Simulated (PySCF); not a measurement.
C8H9 (charge +1).
Numbering: `[CH3:1][CH+:2][c:3]1[cH:4][cH:5][cH:6][cH:7][cH:8]1` (hydrogens: H9, H10, H11 on C1; H12 on C2; H13 on C4; H14 on C5; H15 on C6; H16 on C7; H17 on C8)

The same species was optimised twice, with GFN2-xTB and with PBE0-D3(BJ)/def2-SVP (PySCF), and the same property calculations (PySCF, gas phase) were run on both structures.

| coordinate | GFN2-xTB | PBE0-D3(BJ)/def2-SVP | change |
| --- | --- | --- | --- |
| C1–C2 (Å) | 1.446 | 1.457 | +0.011 |
| C5–C6 (Å) | 1.397 | 1.406 | +0.009 |
| C6–C7 (Å) | 1.396 | 1.403 | +0.007 |
| C7–C8 (Å) | 1.373 | 1.379 | +0.006 |
| C4–C5 (Å) | 1.372 | 1.377 | +0.005 |
| C3–C4 (Å) | 1.426 | 1.431 | +0.005 |
| C3–C8 (Å) | 1.428 | 1.431 | +0.003 |
| C2–C3 (Å) | 1.389 | 1.391 | +0.002 |
| C4–C3–C8 (°) | 118.1 | 119.2 | +1.1 |
| C5–C6–C7 (°) | 120.7 | 121.7 | +1.0 |
| C6–C7–C8 (°) | 119.9 | 119.2 | -0.7 |
| C4–C5–C6 (°) | 120.3 | 119.7 | -0.6 |
| C2–C3–C8 (°) | 118.7 | 118.1 | -0.6 |
| C2–C3–C4 (°) | 123.2 | 122.7 | -0.5 |
| C3–C4–C5 (°) | 120.3 | 119.9 | -0.4 |
| C3–C8–C7 (°) | 120.7 | 120.4 | -0.3 |
| C1–C2–C3–C4 (°) | 0 | 0 | 0 |

Rotational constants: A = 5008, B = 1507, C = 1166 MHz (GFN2-xTB) against A = 4923, B = 1503, C = 1160 MHz (PBE0-D3(BJ)/def2-SVP). Point groups within 0.08 Å: Cs and Cs.

On the GFN2-xTB structure: lowest singlet, TDDFT (eV) 3.45 [CAM-B3LYP/def2-SVPD]; lowest triplet, Tamm–Dancoff (eV) 2.43 [CAM-B3LYP/def2-SVPD]; isotropic polarisability (au) 93.8 [CAM-B3LYP/def2-SVPD]; HOMO (eV) -13.70 [CAM-B3LYP/def2-SVPD]; LUMO (eV) -7.33 [CAM-B3LYP/def2-SVPD]; HOMO (eV) -12.54 [PBE0/pcSseg-1]; LUMO (eV) -8.41 [PBE0/pcSseg-1]; GIAO shielding of C1 (ppm) 154.7 [PBE0/pcSseg-1]; GIAO shielding of C2 (ppm) -49.0 [PBE0/pcSseg-1]; GIAO shielding of C3 (ppm) 43.3 [PBE0/pcSseg-1]; GIAO shielding of C4/C8 (mean) (ppm) 31.3 [PBE0/pcSseg-1]; GIAO shielding of C5/C7 (mean) (ppm) 46.2 [PBE0/pcSseg-1]; GIAO shielding of C6 (ppm) 16.0 [PBE0/pcSseg-1].

**Question.** What do these properties become on the PBE0-D3(BJ)/def2-SVP structure?

**Answer.** 
```tsv
property	level	on GFN2-xTB	on PBE0-D3(BJ)/def2-SVP	change
lowest singlet, TDDFT (eV)	CAM-B3LYP/def2-SVPD	3.45	3.46	+0.01
lowest triplet, Tamm–Dancoff (eV)	CAM-B3LYP/def2-SVPD	2.43	2.44	+0.01
isotropic polarisability (au)	CAM-B3LYP/def2-SVPD	93.8	95.1	+1.3
HOMO (eV)	CAM-B3LYP/def2-SVPD	-13.70	-13.69	+0.01
LUMO (eV)	CAM-B3LYP/def2-SVPD	-7.33	-7.31	+0.02
energy, GFN2-xTB geometry as zero (kcal/mol)	CAM-B3LYP/def2-SVPD	0.0	-0.6	-0.6
HOMO (eV)	PBE0/pcSseg-1	-12.54	-12.53	+0.01
LUMO (eV)	PBE0/pcSseg-1	-8.41	-8.39	+0.02
energy, GFN2-xTB geometry as zero (kcal/mol)	PBE0/pcSseg-1	0.0	-0.2	-0.2
GIAO shielding of C1 (ppm)	PBE0/pcSseg-1	154.7	152.9	-1.8
GIAO shielding of C2 (ppm)	PBE0/pcSseg-1	-49.0	-50.8	-1.8
GIAO shielding of C3 (ppm)	PBE0/pcSseg-1	43.3	42.2	-1.1
GIAO shielding of C4/C8 (mean) (ppm)	PBE0/pcSseg-1	31.3	29.4	-1.9
GIAO shielding of C5/C7 (mean) (ppm)	PBE0/pcSseg-1	46.2	44.2	-2.0
GIAO shielding of C6 (ppm)	PBE0/pcSseg-1	16.0	13.5	-2.5
```

The heavy atoms differ by 0.010 Å rms after alignment. Among bonds between heavy atoms C1–C2 changes most (+0.011 Å). Changes are differences of the printed values. Neither structure is proved a minimum here. Geometry: PBE0-D3(BJ)/def2-SVP, one conformer, isolated ion.

The values belong to the conformer `[CH3:1][CH+:2][c:3]1[cH:4][cH:5][cH:6][cH:7][cH:8]1`: C1–C2–C3–C4 0°.

Wall-clock times with 17 atoms in the input: PBE0/pcSseg-1 NMR shielding (2 runs), 19 to 20 s each; PBE0-D3(BJ)/def2-SVP geometry optimisation, 65 s; TDDFT CAM-B3LYP/def2-SVPD (2 runs), 45 s to 3.2 min each. They ran on one thread (processor not recorded). This isn't a like-for-like benchmark.
